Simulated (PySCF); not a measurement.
# AcO: energy against distance

Set-up: PySCF, spin-free X2C with a Gaussian nucleus, basis sets Ac ANO-RCC-VDZP, O ANO-RCC-VDZP. Energies in eV from Ac (6d1 7s2) + O in their ground configurations at the same level. State: doublet, about 0.2 electrons in the 5f shell (Mulliken).

All columns are PBEsol. A positive dipole means Ac(−)O(+).

| R (Å) | E (eV) | μ (D) | Mulliken charge on Ac (basis-dependent) | HOMO (eV) | LUMO (eV) | Mayer bond order | ⟨S²⟩ |
| --- | --- | --- | --- | --- | --- | --- | --- |
| 1.688 | -5.824 | -2.59 | 0.34 | -3.38 | -2.63 | 2.34 | 0.75 |
| 1.767 | -6.863 | -3.38 | 0.41 | -3.51 | -2.74 | 2.30 | 0.75 |
| 1.845 | -7.449 | -4.10 | 0.47 | -3.63 | -2.84 | 2.27 | 0.75 |
| 1.904 | -7.667 | -4.60 | 0.50 | -3.71 | -2.92 | 2.24 | 0.75 |
| 1.963 | -7.742 | -5.05 | 0.53 | -3.79 | -2.99 | 2.23 | 0.75 |
| 2.022 | -7.705 | -5.47 | 0.56 | -3.87 | -3.05 | 2.21 | 0.75 |
| 2.100 | -7.527 | -5.96 | 0.58 | -3.95 | -3.13 | 2.19 | 0.75 |
| 2.199 | -7.161 | -6.50 | 0.60 | -4.05 | -3.22 | 2.18 | 0.76 |
| 2.316 | -6.596 | -7.02 | 0.61 | -4.14 | -3.32 | 2.16 | 0.76 |
| 2.473 | -5.752 | -7.57 | 0.62 | -4.22 | -3.45 | 2.15 | 0.76 |

A fit through these points gives, at Re = 1.971 Å, μ = -5.11 D and dμ/dR = -7.30 D/Å; the reduced mass is 14.94 u.

Question: How strong is the fundamental in the double-harmonic approximation, I = 42.26·(dμ/dR)²/μred km/mol?

Answer: I = 42.26·(-7.30)²/14.94 = 151 km/mol at PBEsol.

These are scalar-relativistic numbers at best; spin–orbit coupling would shift them, the dissociation energy most. With d or f electrons several states lie close, and the lowest PBE0 determinant need not be the measured ground state.
